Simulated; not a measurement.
The gradient vanishes at this geometry of C2H9NSi (drawn as C[SiH2]CN) (point group Cs).

```xyz
13

C      1.3071     1.4759    -0.7773
Si     0.3289    -0.1283    -0.6075
C     -0.7559    -0.2364     0.9536
N     -1.5182    -1.4996     1.0830
H      1.9903     1.6143     0.0734
H      1.9102     1.4703    -1.6968
H      0.6357     2.3460    -0.8195
H      1.2678    -1.3016    -0.5881
H     -0.5705    -0.3087    -1.7978
H     -1.4706     0.6029     0.9777
H     -0.1348    -0.1133     1.8562
H     -0.8731    -2.2941     1.0805
H     -2.1168    -1.6273     0.2627
```
Charge 0, spin multiplicity 1.

Q: Is this stationary point a minimum or a saddle point for PBE/def2-TZVP, restricted as run? Give the evidence from the Hessian.

A: Minimum. Modes (cm⁻¹): 89, 130, 146, 236, 284, 437 (the lowest ones).
